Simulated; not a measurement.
Consider the substitution at a C–C bond: `CCCCCCCS` + `BO` → `BOCC` + `CCCCCS`.

Isolated molecules relaxed with PBE0-D4/def2-TZVP; ΔE leaves out vibrations. CCSD(T)/CBS adds triple-zeta CCSD(T) − MP2 to the extrapolated MP2 energy (def2 sets, frozen cores). This one scheme is used for every species. DFT in def2-TZVPP. Each species was taken in one conformer, which may not be the lowest.

`CCCCCCCS`:

Cartesian coordinates in Å:
```
C -1.659 -2.616 -1.260
C -0.216 -2.604 -0.781
C 0.311 -1.216 -0.436
C -0.391 -0.563 0.746
C 0.240 0.748 1.195
C 0.119 1.872 0.179
C 0.726 3.186 0.639
S 2.525 3.158 0.876
H -1.970 -3.621 -1.553
H -2.348 -2.273 -0.485
H -1.788 -1.963 -2.129
H -0.116 -3.253 0.097
H 0.422 -3.042 -1.555
H 0.226 -0.577 -1.323
H 1.382 -1.285 -0.212
H -1.447 -0.392 0.508
H -0.380 -1.265 1.588
H -0.232 1.073 2.130
H 1.298 0.587 1.426
H -0.942 2.048 -0.040
H 0.583 1.581 -0.770
H 0.479 3.996 -0.048
H 0.331 3.468 1.620
H 2.847 2.955 -0.412
```

`BO`:

```xyz
5

B    -0.181   -0.012   -0.380
O     0.833    0.104    0.501
H     0.100    0.077   -1.539
H    -1.306   -0.194    0.001
H     0.555    0.025    1.417
```

`BOCC`:

Z-matrix (Å, degrees):
```
C
O 1 1.421
C 1 1.509 2 110.2
H 1 1.095 2 109.5 3 122.6
H 1 1.094 2 107.0 3 -120.3
B 2 1.339 1 122.3 3 -115.4
H 3 1.092 1 110.8 2 63.5
H 3 1.092 1 110.7 2 -56.7
H 3 1.093 1 110.1 2 -176.6
H 6 1.197 2 117.0 1 179.4
H 6 1.204 2 120.2 1 -0.6
```

`CCCCCS`:

Z-matrix (Å, degrees):
```
C
C 1 1.519
H 1 1.094 2 110.9
H 1 1.092 2 111.7 3 120.1
H 1 1.094 2 111.1 3 -119.5
C 2 1.520 1 112.5 3 59.4
H 2 1.095 1 109.0 3 -62.5
H 2 1.097 1 109.7 3 -178.5
C 6 1.521 2 114.4 1 175.4
H 6 1.095 2 109.1 1 -61.9
H 6 1.096 2 109.0 1 53.9
C 9 1.520 6 115.5 2 59.9
H 9 1.096 6 109.3 2 -177.1
H 9 1.098 6 109.4 2 -61.3
S 12 1.814 9 115.2 6 57.6
H 12 1.091 9 110.6 6 -178.6
H 12 1.093 9 111.0 6 -60.3
H 15 1.343 12 96.8 9 61.2
```

```csv
level,ΔE (kJ/mol),difference from CCSD(T)/CBS
BLYP-D4,21.7,-12.5
B97M-V,27.4,-6.8
r2SCANh-D4,28.5,-5.7
ωB97X-V,28.4,-5.8
PBE-QIDH,33.3,-0.9
BLYP,16.0,-18.2
r2SCAN,25.7,-8.5
CAM-B3LYP,21.5,-12.7
SCS-MP2/def2-TZVPP,32.6,-1.6
MP2/def2-QZVPP,38.6,4.4
CCSD(T)/CBS,34.2,0
```

Largest T1 diagnostic among the species: 0.014.

At CCSD(T), def2-SVP lies −3.2 kJ/mol from the extrapolated value and def2-TZVPP −1.5 kJ/mol. From r2SCAN to r2SCAN0 (25 % exact exchange), in def2-TZVPP and without D4, ΔE moves by +3.1 kJ/mol.

CCSD(T)/CBS has its own doubt, a few kJ/mol and more with outer-core shells, so smaller differences from it don't rank the levels.

Wall-clock times of runs on species here (5 to 24 atoms): BLYP-D4/def2-TZVPP single point (4 runs), 0.65 to 9 s each on 2 to 4 threads, plus one NVIDIA H100 GPU for 2 of the runs; r2SCANh-D4/def2-TZVPP single point (4 runs), 1.3 to 11 s each on 2 to 4 threads, plus one NVIDIA H100 GPU for 2 of the runs; PBE0-D4/def2-TZVP relaxation (4 runs), 3.9 to 40 s each on 2 to 4 threads, plus one NVIDIA H100 GPU for 2 of the runs; PBE0-D4/def2-TZVP vibrational analysis (2 runs), 13 to 76 s each on 2 to 4 threads. They ran on AMD EPYC 7R13 or Arm Neoverse V1 (where recorded). Some hosts and some GPUs were shared with other jobs. The program was a development build.
